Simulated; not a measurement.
`C[S][Al]([F])[SiH3]` + `C[NH][Hf]([Cl])([O]C)[N](C)C` → `C[O][Hf]([Cl])([N](C)C)[N](C)C` + `[F][Al]([SiH3])[SH]`  (substitution at a C–S bond)

Program: an electronic-structure code. Geometries: PBE0-D4/def2-TZVP. ΔE: electronic, gas phase. CCSD(T)/CBS is the MP2 limit (def2-TZVPP, def2-QZVPP) plus CCSD(T) − MP2 in def2-TZVPP, frozen cores. def2 core potentials past Kr. For Hf outer-core shells are correlated without core-valence functions, which leaves a few kJ/mol of doubt a bond. One conformer a species, not always the lowest.

`C[S][Al]([F])[SiH3]`:

Z-matrix (Å, degrees):
```
C
S 1 1.823
H 1 1.089 2 108.4
H 1 1.090 2 112.4 3 120.4
H 1 1.089 2 108.7 3 -118.8
Al 2 2.165 1 101.9 3 -123.6
Si 6 2.445 2 126.3 1 0.4
F 6 1.651 2 115.6 1 -179.3
H 7 1.489 6 112.5 2 12.3
H 7 1.488 6 110.2 2 132.9
H 7 1.489 6 110.1 2 -107.9
```

`C[NH][Hf]([Cl])([O]C)[N](C)C`:

```xyz
22

C    -1.619    0.080    2.713
N    -0.923   -0.551    1.610
Hf    0.449    0.367    0.427
Cl    2.302    1.028    1.798
O    -0.315    1.867   -0.487
C    -1.088    2.953   -0.877
N     0.998   -1.012   -0.940
C     1.681   -2.166   -0.402
C     0.884   -1.039   -2.375
H    -2.704    0.121    2.561
H    -1.429   -0.423    3.669
H    -1.277    1.114    2.835
H    -1.224   -1.507    1.480
H    -1.148    3.004   -1.969
H    -0.648    3.888   -0.515
H    -2.107    2.874   -0.481
H     1.766   -2.100    0.691
H     2.702   -2.258   -0.796
H     1.145   -3.099   -0.629
H     0.370   -0.145   -2.735
H     1.870   -1.081   -2.858
H     0.315   -1.916   -2.717
```

`C[O][Hf]([Cl])([N](C)C)[N](C)C`:

```xyz
25

C    -3.018   -0.899    1.479
O    -1.976   -0.827    0.563
Hf   -0.611   -0.212   -0.634
Cl   -1.398   -0.076   -2.896
N     0.039    1.632   -0.091
C    -0.968    2.668   -0.073
C     1.335    2.113    0.304
N     0.979   -1.448   -0.488
C     1.230   -2.594    0.346
C     2.052   -1.177   -1.418
H    -3.057   -0.002    2.106
H    -2.890   -1.768    2.132
H    -3.978   -1.001    0.962
H    -1.947    2.276   -0.379
H    -1.092    3.105    0.928
H    -0.726    3.485   -0.769
H     2.069    1.305    0.286
H     1.321    2.528    1.324
H     1.693    2.910   -0.364
H     1.373   -3.506   -0.251
H     2.134   -2.458    0.957
H     0.391   -2.765    1.023
H     1.818   -0.310   -2.050
H     2.996   -0.955   -0.900
H     2.230   -2.025   -2.095
```

`[F][Al]([SiH3])[SH]`:

```xyz
8

F     1.563   -0.466   -1.686
Al    0.163   -0.224   -0.844
Si    0.239    0.391    1.513
S    -1.695   -0.482   -1.949
H     0.958    1.682    1.692
H    -1.137    0.537    2.059
H     0.953   -0.651    2.301
H    -1.044   -0.788   -3.087
```

| species | HF/def2-TZVPP energy (Eh) |
| --- | --- |
| `C[S][Al]([F])[SiH3]` | -1069.39091 |
| `C[NH][Hf]([Cl])([O]C)[N](C)C` | -850.14223 |
| `C[O][Hf]([Cl])([N](C)C)[N](C)C` | -889.17918 |
| `[F][Al]([SiH3])[SH]` | -1030.35224 |

(1) Work out ΔE.

Largest T1 diagnostic among the species: 0.014.

Results:

(1) ΔE = (-889.17918) + (-1030.35224) − (-1069.39091) − (-850.14223) = 0.00172 Eh = +0.05 eV. CCSD(T)/CBS gives +0.02 eV.

In def2-TZVPP, CCSD(T) changes the Hartree–Fock value by −0.10 eV (the triples alone add −0.01 eV) and MP2 changes it by −0.10 eV. The D4 term adds −0.04 eV with B3LYP and −0.03 eV with PBE0; it sums over pairs of atoms, weighted by their polarisabilities, and B3LYP, whose exchange is more repulsive, gets the larger term.

B3LYP here is the variant with VWN-RPA as its local correlation; programs differ in this.

Wall times of runs on species here (8 to 25 atoms): PBE0-D4/def2-TZVPP single point (4 runs), 1.7 to 18 s each on 2 to 4 threads, plus one NVIDIA H100 GPU for 2 of the runs; MP2/def2-QZVPP single point (4 runs), 8 to 27 s each on 2 to 4 threads, plus one NVIDIA H100 GPU for 2 of the runs; PBE0-D4/def2-TZVP vibrational analysis, 56 s on 2 threads; PBE0-D4/def2-TZVP relaxation (4 runs), 48 s to 5.1 min each on 2 to 4 threads, plus one NVIDIA H100 GPU for 2 of the runs; CCSD(T)/def2-TZVPP single point (4 runs), 26 s to 3.8 min each on 2 to 4 threads, plus one NVIDIA H100 GPU for 2 of the runs. They ran on AMD EPYC 9R45 or Arm Neoverse V1 (where recorded). Some hosts and some GPUs were shared, and the program was a development build.
